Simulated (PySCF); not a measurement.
# What settings do to a single point of [Ce(CO)]3+

The sound run of [Ce(CO)]3+ (singlet in the valence; each metal's 4f electrons, 1 of them, lie in its core potential, out of spins and levels) uses PySCF 2.14.0, RKS BP86, Ce lcecp-1-SVP with ECP47, C def2-SVP, O def2-SVP; non-relativistic Hamiltonian with scalar-relativistic core potentials where named; density fitting; no spin-orbit coupling, grid (50, 194), threshold 1e-8 Eh and 55 cycles, at the relaxed geometry:

```xyz
3

Ce    0.0000    0.0000   -0.6896
C     0.0000    0.0000    2.0320
O     0.0000    0.0000    3.1596
```

There Ce1 has a Mulliken charge of 2.66 e and the dipole about the centre of mass is 2.73 D. Each run below changes one thing and starts from free metal ions and neutral atoms unless it says otherwise; with 55 cycles, smearing, a level shift and second-order steps follow where DIIS fails, and their cycles count. Energy shifts count from the sound run. On f atoms grids over 110 angular points are at least (60, 302).

| change | outcome | cycles | energy shift (eV) | largest force component (eV/Å) | charge on Ce1 (e) | dipole about the centre of mass (D) |
| --- | --- | --- | --- | --- | --- | --- |
| charge changed by +4, spin kept, limit 67 cycles | not converged | 67 | – | – | – | – |
| threshold 1e-06 | converged | 13 | 0.0000 | 0.01 | 2.66 | 2.73 |
| all coordinates × 0.94 | converged | 30 | 0.42 | 11.00 | 2.61 | 2.23 |
| O3 put 1.1 Å from Ce1, limit 90 cycles | not converged | 90 | – | – | – | – |

Task: How does the run with this change end: grid (40, 110)?

Result: outcome converged, cycles 14, energy shift (eV) 0.0053, largest force component (eV/Å) 0.02, charge on Ce1 (e) 2.65, dipole about the centre of mass (D) 2.73.

Forces carry noise of the integration grid, about 0.01 to 0.03 eV/Å.

An lcecp potential fixes the number of 4f electrons, so in runs with it no electron can move into or out of that shell.

Timing: 7 timed runs behind this (inputs of 3 atoms; 2 unconverged or failed) lasted 4.4 to 24 s of wall time each (median 9.3 s), on 2 threads of Intel Xeon at 2.5 GHz (Skylake/Cascade Lake). The hosts were shared with other jobs, which can slow a run.
